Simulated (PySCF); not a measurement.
Isomers of C6H7FN2Si, one GFN2-xTB conformer each. Single-point energies are computed at PBE0/pcSseg-1 (PySCF, gas phase, no added dispersion term), electronic only.

```tsv
SMILES	GFN2-xTB relative energy (kcal/mol)
C=Cc1nccnc1[SiH2]F	0.0
C[SiH2]C#Cc1nc[nH]c1F	51.7
CN[Si@H]1C=C(F)C(C#N)=C1	63.1
C[C@H](F)/C(C#N)=C(\[SiH3])C#N	71.9
C#C[SiH2]n1ncc(F)c1C	44.9
FCC#Cc1cncn1[SiH3]	24.4
C=N[SiH2]c1cc(F)ccn1	31.3
C[SiH2]/C(C#N)=C(\C#N)CF	81.0
```

Conformers: `[CH2:1]=[CH:2][c:3]1[n:4][cH:5][cH:6][n:7][c:8]1[SiH2:9][F:10]` with C1–C2–C3–N4 -1°, N7–C8–Si9–F10 125°; `[CH3:1][NH:2][Si@H:3]1[CH:4]=[C:5]([F:6])[C:7]([C:8]#[N:9])=[CH:10]1` with C1–N2–Si3–C4 82°; `[CH3:1][C@H:2]([F:3])/[C:4]([C:5]#[N:6])=[C:7](\[SiH3:8])[C:9]#[N:10]` with C1–C2–C4–C5 -79°; `[CH:1]#[C:2][SiH2:3][n:4]1[n:5][cH:6][c:7]([F:8])[c:9]1[CH3:10]` with C2–Si3–N4–N5 -117°; `[CH2:1]=[N:2][SiH2:3][c:4]1[cH:5][c:6]([F:7])[cH:8][cH:9][n:10]1` with C1–N2–Si3–C4 -121°, N2–Si3–C4–C5 -40°; `[CH3:1][SiH2:2]/[C:3]([C:4]#[N:5])=[C:6](\[C:7]#[N:8])[CH2:9][F:10]` with C1–Si2–C3–C4 110°, C3–C6–C9–F10 -134°.

Problem. What does PBE0/pcSseg-1 give for the same structures?

Solution. 
| SMILES | PBE0/pcSseg-1 E (Eh) | PBE0/pcSseg-1 (kcal/mol) | GFN2-xTB (kcal/mol) | point group |
| --- | --- | --- | --- | --- |
| C=Cc1nccnc1[SiH2]F | -731.03207 | 0.0 | 0.0 | C1 |
| C=N[SiH2]c1cc(F)ccn1 | -730.98738 | 28.0 | 31.3 | C1 |
| CN[Si@H]1C=C(F)C(C#N)=C1 | -730.97637 | 35.0 | 63.1 | C1 |
| C[SiH2]C#Cc1nc[nH]c1F | -730.95559 | 48.0 | 51.7 | Cs |
| C[SiH2]/C(C#N)=C(\C#N)CF | -730.95236 | 50.0 | 81.0 | C1 |
| FCC#Cc1cncn1[SiH3] | -730.94907 | 52.1 | 24.4 | C1 |
| C[C@H](F)/C(C#N)=C(\[SiH3])C#N | -730.94300 | 55.9 | 71.9 | C1 |
| C#C[SiH2]n1ncc(F)c1C | -730.93915 | 58.3 | 44.9 | C1 |

Both levels put the same isomer lowest; measured from each level's own lowest isomer, the values differ by up to 31.0 kcal/mol (C[SiH2]/C(C#N)=C(\C#N)CF: 81.0 against 50.0). As drawn, the lowest has an Si–F bond and a C=C bond outside aromatic rings, which the highest lacks; the highest has a C≡C bond and an N–N linkage, which the lowest lacks. Neighbours under 2.5 kcal/mol apart (C[SiH2]C#Cc1nc[nH]c1F and C[SiH2]/C(C#N)=C(\C#N)CF; C[SiH2]/C(C#N)=C(\C#N)CF and FCC#Cc1cncn1[SiH3]; C[C@H](F)/C(C#N)=C(\[SiH3])C#N and C#C[SiH2]n1ncc(F)c1C) can change places with a better method, another conformer or zero-point energy.

Problem. Which frontier levels, dipoles and rotational constants go with these structures?

Solution. 
```csv
SMILES,"HOMO (eV, PBE0/pcSseg-1)",LUMO (eV),dipole (D),"A, B, C (MHz)"
C=Cc1nccnc1[SiH2]F,-7.23,-1.97,1.80,"1526, 1035, 648.3"
C=N[SiH2]c1cc(F)ccn1,-7.11,-1.18,1.34,"2112, 683.4, 556.1"
CN[Si@H]1C=C(F)C(C#N)=C1,-7.22,-2.61,5.97,"2500, 639.8, 538.4"
C[SiH2]C#Cc1nc[nH]c1F,-6.54,-0.31,3.64,"2838, 453.8, 393.9"
C[SiH2]/C(C#N)=C(\C#N)CF,-8.64,-3.19,1.57,"1265, 944.5, 608.3"
FCC#Cc1cncn1[SiH3],-6.62,-0.90,2.51,"1999, 618.1, 485.6"
C[C@H](F)/C(C#N)=C(\[SiH3])C#N,-8.50,-3.04,5.57,"1233, 1134, 644.0"
C#C[SiH2]n1ncc(F)c1C,-6.83,-0.68,2.92,"2116, 751.1, 637.7"
```

Time and hardware: 8 timed runs behind this (PBE0/pcSseg-1 NMR shielding; inputs of 17 atoms) took 71 to 92 s of wall time each (median 73 s), on one thread of Arm Neoverse N1. The hosts were shared, so the times are rough.
